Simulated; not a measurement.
Species: Ra IV. Configuration: [Xe] 4f14 5d10 6s1.75 6p5 7s0.25 (fractional occupations, a model configuration).

Method: Dirac Kohn-Sham, LDA (Slater exchange, Perdew-Zunger correlation), spin-unpolarised, spherical densities, point nucleus; open shells are shared between the two j in proportion to 2j + 1; computed with a radial shooting solver on a logarithmic mesh with Libxc functionals.

Energy parts (hartree):
part                       energy
total                 -25035.1886
kinetic                30023.2452
electron-nucleus      -63998.2016
Hartree                 9367.6599
exchange-correlation    -427.8921

Orbitals (lengths in bohr, moments of r in powers of bohr; r(max) is where P^2 peaks):
| orbital | occ. | eigenvalue (hartree) | r(max) | small-component weight |
|---|---|---|---|---|
| 1s1/2 | 2 | -3820.883 | 0.008776 | 1.15e-01 |
| 2s1/2 | 2 | -702.2941 | 0.05189 | 2.69e-02 |
| 2p1/2 | 2 | -676.2978 | 0.03743 | 2.70e-02 |
| 2p3/2 | 4 | -563.3488 | 0.04587 | 2.32e-02 |
| 3s1/2 | 2 | -174.8824 | 0.1462 | 9.15e-03 |
| 3p1/2 | 2 | -163.0852 | 0.1357 | 9.10e-03 |
| 3p3/2 | 4 | -137.3778 | 0.1526 | 7.99e-03 |
| 3d3/2 | 4 | -118.3734 | 0.1177 | 7.88e-03 |
| 3d5/2 | 6 | -113.0411 | 0.1222 | 7.60e-03 |
| 4s1/2 | 2 | -43.59369 | 0.3265 | 3.26e-03 |
| 4p1/2 | 2 | -38.36089 | 0.3229 | 3.16e-03 |
| 4p3/2 | 4 | -31.80620 | 0.3564 | 2.73e-03 |
| 4d3/2 | 4 | -23.37844 | 0.3451 | 2.52e-03 |
| 4d5/2 | 6 | -22.16123 | 0.3549 | 2.41e-03 |
| 4f5/2 | 6 | -11.11708 | 0.3055 | 2.07e-03 |
| 4f7/2 | 8 | -10.81437 | 0.3099 | 2.03e-03 |
| 5s1/2 | 2 | -9.83694 | 0.6890 | 9.91e-04 |
| 5p1/2 | 2 | -7.88629 | 0.7132 | 9.00e-04 |
| 5p3/2 | 4 | -6.43589 | 0.7864 | 7.57e-04 |
| 5d3/2 | 4 | -3.60825 | 0.8674 | 5.72e-04 |
| 5d5/2 | 6 | -3.40184 | 0.8928 | 5.41e-04 |
| 6s1/2 | 1.75 | -2.19253 | 1.504 | 2.30e-04 |
| 6p1/2 | 1.66667 | -1.65274 | 1.656 | 1.83e-04 |
| 6p3/2 | 3.33333 | -1.41604 | 1.846 | 1.50e-04 |
| 7s1/2 | 0.25 | -0.75173 | 3.335 | 5.92e-05 |

The highest occupied level is 7s1/2 at -20.456 eV. The density falls to 0.001 e/bohr^3 at r = 3.92 bohr.

Time and hardware: the run behind this took 0.25 s of wall time on one thread (processor not recorded).
